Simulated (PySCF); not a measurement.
C2H5O2 (SMILES C[OH+]C=O), charge +1, singlet, geometry from GFN2-xTB.

Input for PySCF:
```python
from pyscf import gto, scf, dft

mol = gto.M(
    atom='''
C    -1.436554   -0.570857   -0.775567
O    -0.335599   -0.480133    0.172216
C     0.825597    0.401375   -0.069412
O     1.386349    0.835931    0.845001
H    -1.018887   -0.691144   -1.774525
H    -2.015719   -1.459305   -0.524867
H    -2.067712    0.317610   -0.735489
H    -0.629895   -0.457045    1.114616
H     0.991956    0.460394   -1.147597
''',
    basis='cc-pvdz',
    charge=1,
    spin=0,
    verbose=4,
)

mf = dft.RKS(mol)
mf.xc = 'pbe0'
mf.disp = 'd3bjm'
mf.kernel()
```

**Question.** Give the Mulliken (on the basis functions themselves) charges in atom order at the level PBE0-D3BJM/cc-pVDZ (PySCF).

**Answer.** C1 0.02, O2 -0.13, C3 0.31, O4 -0.04, H5 0.14, H6 0.15, H7 0.14, H8 0.26, H9 0.14

**Question.** Predict the HOMO energy from PBE0-D3BJM/cc-pVDZ.

**Answer.** -15.50 eV
